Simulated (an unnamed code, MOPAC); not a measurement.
Molecule: CH2NO (charge 0, doublet). SMILES: [NH]C=O
Geometry: optimised at B3LYP-D3(BJ)/def2-TZVP (unnamed code).

Unscaled harmonic wavenumbers (cm⁻¹) in rising order, each level at its own minimum reached from this structure; the order of modes can differ between levels, and a negative number is imaginary. B3LYP-D3(BJ)/def2-TZVP (unnamed code): 176, 445, 836, 1002, 1116, 1370, 1748, 2834, 3414.

AM1 (MOPAC): 272, 556, 876, 1134, 1250, 1384, 2008, 3035, 3437. Zero-point energy 19.9 against 18.5 kcal/mol; where all levels lie over 400 cm⁻¹, the wavenumbers are on average 1.098 times those of B3LYP-D3(BJ)/def2-TZVP.

PM6 (MOPAC): 344, 539, 805, 1030, 1189, 1232, 1752, 2622, 2777. Zero-point energy 17.6 against 18.5 kcal/mol; where all levels lie over 400 cm⁻¹, the wavenumbers are on average 0.988 times those of B3LYP-D3(BJ)/def2-TZVP.
